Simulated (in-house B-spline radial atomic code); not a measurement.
Radial electron density of Th⁶¹⁺, [Ar] 3d10 4s1. Method: Dirac-Hartree-Fock, average of configuration, Fermi nucleus of rms radius 5.7848 fm. Calculated with a B-spline radial code for spherical atoms.

Columns: r (bohr), 4πr²n(r) (electrons per bohr), bar.

```
0.000318    3.914 #
0.000381    5.138 #
0.000456    6.704 ##
0.000545     8.69 ##
0.000653    11.25 ###
0.000781    14.46 ####
0.000935    18.51 #####
 0.00112    23.56 ######
 0.00134    29.73 ########
  0.0016    37.12 ##########
 0.00192    46.17 ############
 0.00229    56.39 ###############
 0.00275    68.44 ##################
 0.00329    81.41 #####################
 0.00393    94.91 #########################
 0.00471    108.5 #############################
 0.00563    120.6 ################################
 0.00674    130.2 ##################################
 0.00807    135.8 ####################################
 0.00965    136.7 ####################################
  0.0116    132.9 ###################################
  0.0138    126.5 #################################
  0.0165    120.2 ################################
  0.0198    118.3 ###############################
  0.0237    124.3 #################################
  0.0283    138.1 ####################################
  0.0339    155.3 #########################################
  0.0406    166.8 ############################################
  0.0486    164.9 ###########################################
  0.0581    149.7 #######################################
  0.0696    131.6 ###################################
  0.0833    125.3 #################################
  0.0997    134.5 ###################################
   0.119    145.1 ######################################
   0.143    136.1 ####################################
   0.171    102.2 ###########################
   0.204    60.17 ################
   0.245    27.71 #######
   0.293    11.84 ###
    0.35    5.058 #
   0.419    1.786 
   0.502   0.4073 
     0.6   0.0524 
   0.718 0.003225 
    0.86 8.291e-05 
    1.03 7.458e-07
```

On this grid the curve has 3 maxima, near 0.00965, 0.0406, 0.119 bohr.

The 3d3/2 radial function P(r) = rR(r), positive near the nucleus, with its small component Q(r) (sign convention: Q ≈ (P' + κP/r)/2c):

```json
{"r (bohr)": "0.00329", "P": "0.003691", "Q": "0.01034"}
{"r (bohr)": "0.00471", "P": "0.008531", "Q": "0.01936"}
{"r (bohr)": "0.00674", "P": "0.01996", "Q": "0.03547"}
{"r (bohr)": "0.00965", "P": "0.04688", "Q": "0.06308"}
{"r (bohr)": "0.0138", "P": "0.1085", "Q": "0.1072"}
{"r (bohr)": "0.0198", "P": "0.2454", "Q": "0.1721"}
{"r (bohr)": "0.0283", "P": "0.5207", "Q": "0.2517"}
{"r (bohr)": "0.0406", "P": "1.02", "Q": "0.326"}
{"r (bohr)": "0.0581", "P": "1.752", "Q": "0.352"}
{"r (bohr)": "0.0833", "P": "2.512", "Q": "0.2909"}
{"r (bohr)": "0.119", "P": "2.788", "Q": "0.1573"}
{"r (bohr)": "0.171", "P": "2.164", "Q": "0.03133"}
{"r (bohr)": "0.245", "P": "1.018", "Q": "-0.01474"}
{"r (bohr)": "0.35", "P": "0.2377", "Q": "-0.008256"}
{"r (bohr)": "0.502", "P": "0.01952", "Q": "-0.0009595"}
```

Timing: a run of the calculation behind this took 0.61 s of wall time on one thread (processor not recorded).
